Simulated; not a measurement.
All-electron atom: Fe14+ in [Ne] 3s2 (the NIST ground configuration).

Calculated with a radial shooting solver on a logarithmic mesh with Libxc functionals: non-relativistic Kohn-Sham, Tao-Mo meta-GGA, spin-polarised, spherical densities, point nucleus; meta-GGA in the generalised Kohn-Sham scheme.

Energy parts (eV):
total: -31955.387
kinetic: 31943.904
electron-nucleus: -70172.420
Hartree: 7429.386
exchange-correlation: -1156.257

Orbitals (lengths in bohr, moments of r in powers of bohr; r(90%) holds 90 % of the orbital's charge):
| orbital | occ. | eigenvalue (eV) | <r^2> | <r> | r(90%) | <1/r> |
|---|---|---|---|---|---|---|
| 1s | 2 | -7393.759 | 0.004677 | 0.05906 | 0.105 | 25.54 |
| 2s | 2 | -1236.057 | 0.08329 | 0.2661 | 0.411 | 5.539 |
| 2p | 6 | -1126.072 | 0.06640 | 0.2331 | 0.380 | 5.476 |
| 3s | 2 | -438.4912 | 0.5376 | 0.6886 | 0.998 | 2.083 |
| 3p | 0 | -404.1937 | 0.5307 | 0.6797 | 1.00 | 2.025 |
| 4s | 0 | -218.3144 | 1.981 | 1.328 | 1.87 | 1.083 |

The highest occupied level is 3s at -438.49 eV. Virial ratio -V/T = 2.00036. The density falls to 0.001 e/bohr^3 at r = 1.55 bohr. The electron density at the nucleus is 1.202e+04 e/bohr^3.

Timing: the calculation behind this took 0.09 s on one thread (processor not recorded).
